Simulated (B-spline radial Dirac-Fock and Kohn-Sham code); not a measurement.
X-ray lines that fill the 2p3/2 vacancy in Db⁷⁺

System: Db⁷⁺, [Rn] 5f12 (tabulated as the ground configuration, which this calculation does not bear out).

Model: independent-particle radiative and Coulomb Auger rates from relativistic LDA hole-state orbitals, with Dirac-Fock energies. Program: an atomic code on a B-spline grid.

| line | multipole | energy (eV) | rate (s⁻¹) | share (%) |
| --- | --- | --- | --- | --- |
| L3-M1 | E1 | 14934.1 | 5.49e+14 | 5.46 |
| L3-M2 | E2 | 15402.8 | 7.41e+12 | 0.0737 |
| L3-M3 | E2 | 17196.4 | 6.99e+12 | 0.0695 |
| L3-M4 | E1 | 17909.9 | 7.45e+14 | 7.41 |
| L3-M5 | E1 | 18236.7 | 6.52e+15 | 64.9 |
| L3-N1 | E1 | 21035.1 | 1.43e+14 | 1.42 |
| L3-N3 | E2 | 21757.7 | 2.01e+12 | 0.0199 |
| L3-N4 | E1 | 22101.1 | 1.57e+14 | 1.56 |
| L3-N5 | E1 | 22187.3 | 1.47e+15 | 14.6 |
| L3-N6 | E2 | – | 3.27e+12 | 0.0325 |
| L3-N7 | E2 | – | 1.77e+13 | 0.176 |
| L3-O1 | E1 | 22819.0 | 4.06e+13 | 0.404 |
| L3-O4 | E1 | 23190.5 | 3.58e+13 | 0.356 |
| L3-O5 | E1 | 23210.5 | 3.36e+14 | 3.34 |
| L3-P1 | E1 | 23314.1 | 9.45e+12 | 0.0939 |
| L3-O7 | E2 | 23376.8 | 2.86e+12 | 0.0285 |

The listed lines hold 100.0 % of the radiative rate. A dash stands for an energy that rests on an unreliable hole state. The radiative width is 6.62 eV in the length form and 6.72 eV in the velocity form; the two differ because the transition energies are not eigenvalue differences of the potential that gave the orbitals.
